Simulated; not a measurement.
Gas-phase electronic energies from the program, PBE0-D4/def2-TZVP geometries. CBS: MP2 limit from def2 TZ/QZ plus the TZ coupled-cluster correction, frozen cores. Functionals use def2-TZVPP. B3LYP here is the variant with VWN-RPA as its local correlation; programs differ in this. Elements past krypton have def2 core potentials. For Te outer-core shells are correlated without core-valence functions, which leaves a few kJ/mol of doubt a bond. One conformer a species, not always the lowest.

Consider the formal exchange of groups at a Te–C bond: `CC(F)[TeH]` + `N[Si](O)(O)F` → `N[Si](O)(O)[TeH]` + `CC(F)F`.

```json
{"level": "r2SCAN-D4", "ΔE (kJ/mol)": "83.0"}
{"level": "B3LYP-D4", "ΔE (kJ/mol)": "87.4"}
{"level": "BHLYP-D4", "ΔE (kJ/mol)": "87.3"}
{"level": "ωB97M-V", "ΔE (kJ/mol)": "84.6"}
{"level": "PBE", "ΔE (kJ/mol)": "73.8"}
{"level": "LC-ωPBE", "ΔE (kJ/mol)": "78.4"}
{"level": "HF/def2-QZVPP", "ΔE (kJ/mol)": "91.3"}
{"level": "MP2/CBS(def2)", "ΔE (kJ/mol)": "96.8"}
```

What does CCSD(T)/CBS give? (An estimate is asked.)

The calculation gave: +95.4 kJ/mol. The listed levels differ from it by -12.4, -8.0, -8.1, -10.8, -21.6, -17.0, -4.1, 1.4 kJ/mol.

Largest T1 diagnostic among the species: 0.011.

At CCSD(T), def2-SVP lies −32.0 kJ/mol from the extrapolated value and def2-TZVPP −1.8 kJ/mol. In def2-TZVPP, CCSD(T) changes the Hartree–Fock value by +5.0 kJ/mol (the triples alone add −0.9 kJ/mol) and MP2 changes it by +6.5 kJ/mol.

CCSD(T)/CBS has its own doubt, a few kJ/mol and more with outer-core shells, so smaller differences from it don't rank the levels.

Wall-clock times of runs on species here (8 to 10 atoms): PBE0-D4/def2-TZVPP single point (4 runs), 1.1 to 4.3 s each; CCSD(T)/def2-SVP single point (4 runs), 1.7 to 13 s each; wB97M-V/def2-TZVPP single point (4 runs), 3.6 to 16 s each; PBE0-D4/def2-TZVP vibrational analysis (4 runs), 61 s to 3.4 min each. They ran on 2 to 4 threads of Intel Xeon 6975P-C or virtual AMD Turin (where recorded). Some hosts were shared, and the program was a development build.
